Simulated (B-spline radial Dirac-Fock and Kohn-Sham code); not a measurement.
## Relative photoemission cross sections at Mg Kα (1253.6 eV): 4d3/2, 4d5/2, Pb to Rf

Level of theory: a relativistic central-field model (Hartree-Slater potential of the initial state, Latter tail, multipole expansion of the photon field, Dirac-Fock thresholds); a radial atomic solver. Cross sections are relative to C 1s, computed as 22.79 kb at this energy; β is from the dipole term. Free atoms in their tabulated ground configurations, whose changes along a row show as steps; without correlation, outer binding energies come out low.

```
  Z  element  σ 4d3/2  σ 4d5/2  β 4d5/2  binding 4d5/2 (eV)
 82       Pb     6.92     10.4     1.05               423.5
 86       Rn     7.53     11.4     0.93               542.1
 88       Ra     7.80     12.0     0.85               615.9
 89       Ac     7.91     12.2     0.81               652.6
 90       Th     8.02     12.4     0.76               689.9
 91       Pa     8.11     12.6     0.71               716.5
 92        U     8.19     12.8     0.66               748.6
 93       Np     8.26     13.0     0.60               780.9
 94       Pu     8.32     13.2     0.54               807.9
 95       Am     8.37     13.4     0.48               840.6
 96       Cm     8.40     13.5     0.40               879.5
 97       Bk     8.43     13.7     0.33               906.8
 98       Cf     8.45     13.8     0.25               940.4
102       No     8.29     14.3    -0.10              1078.6
103       Lr     7.99     14.3    -0.18              1124.6
104       Rf     2.45     14.1    -0.19              1165.0
```
